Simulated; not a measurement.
Ionisation ladder of barium, from Ba XXIII to Ba XLIV. Each ion is in the ground configuration listed by NIST, and IE = E(next ion) - E(this ion). Method: scalar-relativistic Kohn-Sham, PBE, spin-unpolarised, spherical densities, point nucleus; computed with a radial shooting solver on a logarithmic mesh with Libxc functionals.

species,configuration,E (hartree),"IE, Delta-SCF (eV)",-e(HOMO) (eV),HOMO,<r> HOMO (bohr),"IE, NIST (eV)",kind,error (eV)
Ba XXIII,[Ar] 3d10 4s2 4p4,-7921.9511,724.72,707.09,4p,0.633,717,theory,+7.7
Ba XXIV,[Ar] 3d10 4s2 4p3,-7895.3180,760.72,742.94,4p,0.627,752,theory,+8.7
Ba XXV,[Ar] 3d10 4s2 4p2,-7867.3619,796.99,779.09,4p,0.621,809,theory,-12.0
Ba XXVI,[Ar] 3d10 4s2 4p1,-7838.0730,833.48,815.47,4p,0.616,846,theory,-12.5
Ba XXVII,[Ar] 3d10 4s2,-7807.4432,942.48,923.84,4s,0.595,935,theory,+7.5
Ba XXVIII,[Ar] 3d10 4s1,-7772.8077,980.67,961.71,4s,0.591,976.6,semi-emp.,+4.1
Ba XXIX,[Ar] 3d10,-7736.7687,1702.2,1660.0,3d,0.258,1695,theory,+7.2
Ba XXX,[Ar] 3d9,-7674.2150,1788.8,1745.8,3d,0.255,1776,theory,+12.8
Ba XXXI,[Ar] 3d8,-7608.4776,1877.0,1833.3,3d,0.252,1864,theory,+13.0
Ba XXXII,[Ar] 3d7,-7539.5001,1966.7,1922.2,3d,0.249,1958,theory,+8.7
Ba XXXIII,[Ar] 3d6,-7467.2268,2057.8,2012.7,3d,0.246,2047,theory,+10.8
Ba XXXIV,[Ar] 3d5,-7391.6026,2150.5,2104.6,3d,0.244,2142,theory,+8.5
Ba XXXV,[Ar] 3d4,-7312.5735,2244.6,2198.0,3d,0.241,2256,theory,-11.4
Ba XXXVI,[Ar] 3d3,-7230.0864,2340.1,2292.8,3d,0.238,2349,theory,-8.9
Ba XXXVII,[Ar] 3d2,-7144.0892,2437.0,2389.0,3d,0.236,2452,theory,-15.0
Ba XXXVIII,[Ar] 3d1,-7054.5313,2535.2,2486.6,3d,0.234,2547,theory,-11.8
Ba XXXIX,[Ar],-6961.3634,2849.2,2806.2,3p,0.261,2814,theory,+35.2
Ba XL,[Ne] 3s2 3p5,-6856.6581,2937.8,2894.5,3p,0.259,2901,theory,+36.8
Ba XLI,[Ne] 3s2 3p4,-6748.6964,3027.0,2983.3,3p,0.258,2994,theory,+33.0
Ba XLII,[Ne] 3s2 3p3,-6637.4578,3116.6,3072.7,3p,0.256,3081,theory,+35.6
Ba XLIII,[Ne] 3s2 3p2,-6522.9257,3206.5,3162.5,3p,0.254,3266,theory,-59.5
Ba XLIV,[Ne] 3s2 3p1,-6405.0889,3296.5,3252.4,3p,0.253,3363,theory,-66.5

Reference values: NIST Atomic Spectra Database (exp. = measured, semi-emp. = semi-empirical, theory = theoretical value adopted there). The ionisation energy per charge of the ion left behind rises most, in proportion, at Ba XXIX ([Ar] 3d10), from 35.024 to 58.696 eV. Spin polarisation and multiplet splitting are left out, so open shells lie too high by an amount that depends on their filling. Spin-orbit splitting is averaged out at the scalar-relativistic level.

Beside tabulated values, note that spin-unpolarised runs miss the spin-polarisation part of the exchange energy of open shells.

Time and hardware: 23 timed runs behind this needed 0.08 to 0.14 s of wall time each (median 0.11 s), on one thread (processor not recorded).
